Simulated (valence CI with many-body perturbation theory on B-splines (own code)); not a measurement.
## Energy levels of Cf83+

Calculated by relativistic CI+MBPT: five valence electrons over a frozen Dirac-Fock core [Ne], a basis of 9 s, 9 p, 8 d, 6 f, 3 g, 1 h functions for each j, with the one-electron correlation potential Σ1 (screened to all orders), the two-electron term Σ2, the three-electron term Σ3, Breit, model QED; selected single and double excitations, second order for the rest, scaled by the run's own slope (own B-spline code, finite nucleus).

The last digits are not significant, and no measured levels were compared; by estimate large intervals hold to a few tenths of a per cent, small ones and those within an open d or f shell to about a per cent. Among the levels kept, up to 1200 cm⁻¹ of a level comes from second order outside the variational space, and about a tenth of that is noise between levels of different J, which matters for small intervals.

Levels 1 to 34 of 34, with energies above the lowest level, (3s^2 3p1/2^2 3p3/2) J=3/2. "Leading %" is the weight of the configuration and term that name the level; weights of strongly mixed levels are sums over their largest components and can fall short, so below about 35 % the name and the second component can differ from the true leading terms, or belong to a minority configuration. In the jj column 3d3/2^4 stands for four electrons in 3d with j = 3/2.

```tsv
No.	Configuration	Term	J	E (eV)	Leading %	Leading jj	Second component	g
1	3s²3p³	²P°	3/2	0.0	49	3s^2 3p1/2^2 3p3/2 (100 %)	28 % 3s²3p³ ²D°	1.315
2	3s²3p²3d	²D	3/2	331.2	43	3s^2 3p1/2^2 3d3/2 (100 %)	32 % 3s²3p²3d ⁴F	0.770
3	3s²3p²3d	²D	5/2	648.0	36	3s^2 3p1/2^2 3d5/2 (100 %)	18 % 3s²3p²3d ⁴D	1.179
4	3s²3p³	⁴S°	3/2	1415.3	55	3s^2 3p1/2 3p3/2^2 (100 %)	44 % 3s²3p³ ²D°	1.444
5	3s²3p³	²D°	5/2	1430.5	100	3s^2 3p1/2 3p3/2^2 (100 %)		1.173
6	3s²3p³	²P°	1/2	1453.3	99	3s^2 3p1/2 3p3/2^2 (99 %)		0.628
7	3s3p⁴	⁴P	5/2	1696.3	63	3s 3p1/2^2 3p3/2^2 (93 %)	29 % 3s3p⁴ ²D	1.426
8	3s3p⁴	²P	3/2	1727.4	23	3s^2 3p1/2 3p3/2 3d3/2 (56 %)	20 % 3s²3p²3d ⁴F	1.093
9	3s3p⁴	²S	1/2	1738.0	43	3s 3p1/2^2 3p3/2^2 (65 %)	16 % 3s3p⁴ ⁴P	1.594
10	3s²3p²3d	⁴F	5/2	1740.5	47	3s^2 3p1/2 3p3/2 3d3/2 (98 %)	42 % 3s²3p²3d ²F	0.956
11	3s²3p²3d	⁴D	1/2	1747.4	65	3s^2 3p1/2 3p3/2 3d3/2 (86 %)	13 % 3s²3p²3d ²P	0.558
12	3s²3p²3d	⁴D	3/2	1750.0	25	3s^2 3p1/2 3p3/2 3d3/2 (79 %)	21 % 3s²3p²3d ⁴F	0.928
13	3s²3p²3d	²G	7/2	1756.7	57	3s^2 3p1/2 3p3/2 3d3/2 (100 %)	25 % 3s²3p²3d ²F	0.992
14	3s²3p²3d	²D	5/2	1804.0	37	3s^2 3p1/2 3p3/2 3d3/2 (95 %)	25 % 3s²3p²3d ²F	1.128
15	3s²3p²3d	²P	1/2	1824.8	32	3s^2 3p1/2 3p3/2 3d3/2 (79 %)	26 % 3s²3p²3d ⁴P	1.661
16	3s²3p²3d	²D	3/2	1830.9	23	3s^2 3p1/2 3p3/2 3d3/2 (64 %)	20 % 3s3p⁴ ²P	1.189
17	3s3p³3d	⁴D°	5/2	2022.8	28	3s 3p1/2^2 3p3/2 3d3/2 (97 %)	16 % 3s3p³3d ⁶D°	1.221
18	3s3p³3d	⁴D°	3/2	2025.2	29	3s 3p1/2^2 3p3/2 3d3/2 (97 %)	18 % 3s3p³3d ⁶D°	1.192
19	3s3p³3d	⁴P°	1/2	2029.8	47	3s 3p1/2^2 3p3/2 3d3/2 (99 %)	24 % 3s3p³3d ⁶D°	2.237
20	3s²3p²3d	⁴D	7/2	2037.4	48	3s^2 3p1/2 3p3/2 3d5/2 (100 %)	36 % 3s²3p²3d ⁴F	1.291
21	3s3p³3d	²F°	7/2	2039.2	27	3s 3p1/2^2 3p3/2 3d3/2 (98 %)	22 % 3s3p³3d ⁴F°	1.194
22	3s²3p²3d	²G	9/2	2054.4	65	3s^2 3p1/2 3p3/2 3d5/2 (100 %)	35 % 3s²3p²3d ⁴F	1.163
23	3s²3p²3d	²P	3/2	2057.5	48	3s^2 3p1/2 3p3/2 3d5/2 (99 %)	22 % 3s²3p²3d ⁴P	1.303
24	3s3p³3d	²D°	3/2	2061.0	20	3s 3p1/2^2 3p3/2 3d3/2 (80 %)	11 % 3s3p³3d ⁴D°	1.010
25	3s²3p²3d	²F	5/2	2062.4	41	3s^2 3p1/2 3p3/2 3d5/2 (100 %)	23 % 3s²3p²3d ²D	1.090
26	3s²3p3d²	⁴G°	5/2	2066.1	29	3s^2 3p1/2 3d3/2^2 (57 %)	12 % 3s3p³3d ²F°	0.804
27	3s3p³3d	⁴D°	1/2	2080.4	37	3s 3p1/2^2 3p3/2 3d3/2 (80 %)	25 % 3s3p³3d ²P°	0.538
28	3s²3p²3d	⁴P	5/2	2084.6	41	3s^2 3p1/2 3p3/2 3d5/2 (98 %)	40 % 3s²3p²3d ²D	1.284
29	3s²3p²3d	²F	7/2	2090.2	69	3s^2 3p1/2 3p3/2 3d5/2 (99 %)	17 % 3s²3p²3d ⁴F	1.124
30	3s²3p²3d	²D	3/2	2103.1	59	3s^2 3p1/2 3p3/2 3d5/2 (100 %)	24 % 3s²3p²3d ²P	0.928
31	3s²3p3d²	⁴G°	5/2	2103.9	21	3s 3p1/2^2 3p3/2 3d3/2 (58 %)	17 % 3s3p³3d ²F°	0.853
32	3s²3p²3d	²P	1/2	2106.8	54	3s^2 3p1/2 3p3/2 3d5/2 (99 %)	38 % 3s²3p²3d ²S	1.215
33	3s²3p3d²	²P°	1/2	2161.3	39	3s^2 3p1/2 3d3/2^2 (80 %)	29 % 3s²3p3d² ⁴D°	0.626
34	3s²3p3d²	²D°	3/2	2169.4	34	3s^2 3p1/2 3d3/2^2 (78 %)	25 % 3s²3p3d² ⁴F°	0.804
```

The ionisation energy to 3s²3p² ³P0 of the next ion comes out as 11827 eV (NIST: 11820 ± 190 eV (theoretical)). All 34 levels together are meant to be complete up to 2188.1 eV.

Cost: the run behind this needed 28 s of wall time on one thread of Arm Neoverse V2. The host was shared, so the time is rough.
